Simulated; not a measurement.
**Molecular dynamics of AlFH₇NO₂**

Input:

```yaml
crystal:
  periodic: [false, false, false]
  atoms:
    - { symbol: Al, position_ang: [-0.9906, -0.8478, -0.2737] }
    - { symbol: H, position_ang: [-0.524, 1.0648, -0.6314] }
    - { symbol: O, position_ang: [-0.7524, -1.6429, -1.6835] }
    - { symbol: O, position_ang: [-2.2299, -0.8713, 0.7956] }
    - { symbol: H, position_ang: [1.3328, 0.1103, 0.7306] }
    - { symbol: F, position_ang: [0.8113, -0.9744, 0.8197] }
    - { symbol: H, position_ang: [0.34, 1.3471, -0.2501] }
    - { symbol: "N", position_ang: [1.5166, 1.3875, 0.3921] }
    - { symbol: H, position_ang: [-0.5643, -2.1978, -2.4227] }
    - { symbol: H, position_ang: [-2.7899, -0.926, 1.5521] }
    - { symbol: H, position_ang: [1.5387, 2.015, 1.18] }
    - { symbol: H, position_ang: [2.3117, 1.5355, -0.2086] }
magnetization:
  spin_polarized: true
basis:
  gaussian: { orbitals: STO-3G }
hamiltonian:
  xc: b3lyp
  dispersion: d4
md:
  timestep: 0.5
  n_steps: 150
  ensemble: nve
  temperature: 300.0
  initial_velocities: maxwell_boltzmann
  seed: 982394
```

Command:

```bash
$ dft run input.yaml --threads 1 --pin off --max-ram 2048MiB --backend cpu --events-out ev --progress --plain --runs-dir out
```

It starts from a rough guess of a transition structure, not a stationary point.

Output, in part (step lines, the closing report, with atoms numbered from 0):

```
md step     0: t =     0.00 fs  T =   300.0 K  F+E_penalty+E_count = -14813.83957957 eV  E_kin = 0.387780 eV  conserved = -14813.45179957 eV  (24 SCF iters)
[... lines left out ...]
Total energy: -14815.53630277 eV, -544.4609167957 hartree
Atom 0 at    -0.771011    -1.049514    -0.111780 Å, force     2.205684     1.581029     4.825790 eV/Å
Atom 1 at    -1.957438     2.279524    -2.348709 Å, force    -1.047060     1.079418    -1.177323 eV/Å
Atom 2 at    -0.741620    -1.369323    -1.699516 Å, force    -2.327134    -0.859815    -0.509337 eV/Å
Atom 3 at    -2.265640    -0.834485     0.750813 Å, force     0.354237    -1.440391    -1.559498 eV/Å
Atom 4 at     1.553762     0.318137     0.819708 Å, force    -0.376432     1.655130    -0.734496 eV/Å
Atom 5 at     0.692161    -1.167878     0.919865 Å, force    -2.259328     0.675935    -2.010840 eV/Å
Atom 6 at    -2.382744     2.716559    -2.825367 Å, force     1.051332    -1.084711     1.181209 eV/Å
Atom 7 at     1.497059     1.344116     0.330725 Å, force     0.073775    -0.869055     0.102654 eV/Å
Atom 8 at    -0.040305    -1.212257    -2.351860 Å, force     1.756923     0.353766    -0.645860 eV/Å
Atom 9 at    -2.468946    -0.060231     1.359962 Å, force     1.000077     0.466421     0.034838 eV/Å
Atom 10 at     1.553618     2.113871     1.072023 Å, force    -0.084100    -0.938212     0.153667 eV/Å
Atom 11 at     2.422419     1.515557    -0.179995 Å, force    -0.347975    -0.619515     0.339194 eV/Å
Dipole moment:     0.321379     0.080362     0.016369 e Å
```

The steps, from the saved trajectory:

```json
{"time (fs)": "0", "T (K)": "300", "potential energy less start (eV)": "0.000", "conserved less start (meV/atom)": "0.00"}
{"time (fs)": "2.5", "T (K)": "475", "potential energy less start (eV)": "-0.232", "conserved less start (meV/atom)": "-0.51"}
{"time (fs)": "5", "T (K)": "538", "potential energy less start (eV)": "-0.308", "conserved less start (meV/atom)": "-0.04"}
{"time (fs)": "7.5", "T (K)": "1135", "potential energy less start (eV)": "-1.085", "conserved less start (meV/atom)": "-0.48"}
{"time (fs)": "10", "T (K)": "1326", "potential energy less start (eV)": "-1.338", "conserved less start (meV/atom)": "-1.00"}
{"time (fs)": "12.5", "T (K)": "1474", "potential energy less start (eV)": "-1.524", "conserved less start (meV/atom)": "-0.55"}
{"time (fs)": "15", "T (K)": "2168", "potential energy less start (eV)": "-2.422", "conserved less start (meV/atom)": "-0.54"}
{"time (fs)": "17.5", "T (K)": "2285", "potential energy less start (eV)": "-2.570", "conserved less start (meV/atom)": "-0.36"}
{"time (fs)": "20", "T (K)": "2035", "potential energy less start (eV)": "-2.249", "conserved less start (meV/atom)": "-0.56"}
{"time (fs)": "22.5", "T (K)": "1221", "potential energy less start (eV)": "-1.195", "conserved less start (meV/atom)": "-0.39"}
{"time (fs)": "25", "T (K)": "555", "potential energy less start (eV)": "-0.332", "conserved less start (meV/atom)": "-0.17"}
{"time (fs)": "27.5", "T (K)": "822", "potential energy less start (eV)": "-0.675", "conserved less start (meV/atom)": "-0.07"}
{"time (fs)": "30", "T (K)": "1784", "potential energy less start (eV)": "-1.927", "conserved less start (meV/atom)": "-0.69"}
{"time (fs)": "32.5", "T (K)": "1970", "potential energy less start (eV)": "-2.164", "conserved less start (meV/atom)": "-0.46"}
{"time (fs)": "35", "T (K)": "1882", "potential energy less start (eV)": "-2.050", "conserved less start (meV/atom)": "-0.51"}
{"time (fs)": "37.5", "T (K)": "1511", "potential energy less start (eV)": "-1.567", "conserved less start (meV/atom)": "-0.16"}
{"time (fs)": "40", "T (K)": "1254", "potential energy less start (eV)": "-1.238", "conserved less start (meV/atom)": "-0.37"}
{"time (fs)": "42.5", "T (K)": "1162", "potential energy less start (eV)": "-1.117", "conserved less start (meV/atom)": "-0.25"}
{"time (fs)": "45", "T (K)": "1255", "potential energy less start (eV)": "-1.236", "conserved less start (meV/atom)": "-0.12"}
{"time (fs)": "47.5", "T (K)": "1464", "potential energy less start (eV)": "-1.512", "conserved less start (meV/atom)": "-0.59"}
{"time (fs)": "50", "T (K)": "1366", "potential energy less start (eV)": "-1.381", "conserved less start (meV/atom)": "-0.21"}
{"time (fs)": "52.5", "T (K)": "1684", "potential energy less start (eV)": "-1.794", "conserved less start (meV/atom)": "-0.48"}
{"time (fs)": "55", "T (K)": "1782", "potential energy less start (eV)": "-1.919", "conserved less start (meV/atom)": "-0.28"}
{"time (fs)": "57.5", "T (K)": "1810", "potential energy less start (eV)": "-1.958", "conserved less start (meV/atom)": "-0.53"}
{"time (fs)": "60", "T (K)": "1617", "potential energy less start (eV)": "-1.708", "conserved less start (meV/atom)": "-0.43"}
{"time (fs)": "62.5", "T (K)": "1501", "potential energy less start (eV)": "-1.557", "conserved less start (meV/atom)": "-0.37"}
{"time (fs)": "65", "T (K)": "1544", "potential energy less start (eV)": "-1.609", "conserved less start (meV/atom)": "-0.11"}
{"time (fs)": "67.5", "T (K)": "1866", "potential energy less start (eV)": "-2.030", "conserved less start (meV/atom)": "-0.47"}
{"time (fs)": "70", "T (K)": "1951", "potential energy less start (eV)": "-2.139", "conserved less start (meV/atom)": "-0.44"}
{"time (fs)": "72.5", "T (K)": "1924", "potential energy less start (eV)": "-2.106", "conserved less start (meV/atom)": "-0.60"}
{"time (fs)": "75", "T (K)": "1610", "potential energy less start (eV)": "-1.696", "conserved less start (meV/atom)": "-0.26"}
```

The run went to its last step. The conserved energy stayed within 1 meV per atom of its start (net change -0.26 meV per atom), so the integration is sound. The kinetic energy rose, since the run started high on the potential surface and went downhill. It ends in pieces (AlFH2O2 + H2 + H3N), so much of that is their flight and rotation, not heat. A run of 0.075 ps of so small a system gives no equilibrium averages. The orbitals were unrestricted but ended closed-shell. Limits of this set-up: minimal basis.

The planned step would form Al1–F6, H5–N8, H2–H7 and break Al1–H2, H5–F6, H7–N8. These pairs go: Al1–F6 2.11 → 1.79 Å, H5–N8 1.33 → 1.14 Å, H2–H7 0.99 → 0.77 Å, Al1–H2 2.00 → 4.18 Å, H5–F6 1.21 → 1.72 Å, H7–N8 1.34 → 5.19 Å. In the last frame they stand as after the step (other bonds may differ from the relaxed reactants and products). It ends as AlFH2O2 + H2 + H3N. Pairs count as bonded within 1.25 times the sum of covalent radii (0.12 Å more for H–H).

Last frame:

```xyz
12
Properties=species:S:1:pos:R:3
Al -0.771 -1.050 -0.112
H -1.957 2.280 -2.349
O -0.742 -1.369 -1.700
O -2.266 -0.835 0.751
H 1.554 0.318 0.820
F 0.692 -1.168 0.920
H -2.383 2.717 -2.825
N 1.497 1.344 0.331
H -0.040 -1.212 -2.352
H -2.469 -0.060 1.360
H 1.554 2.114 1.072
H 2.422 1.516 -0.180
```

Time of the run: 9.4 min on 1 thread of Arm Neoverse V1, with other jobs on the host, peak memory 0.14 GiB.
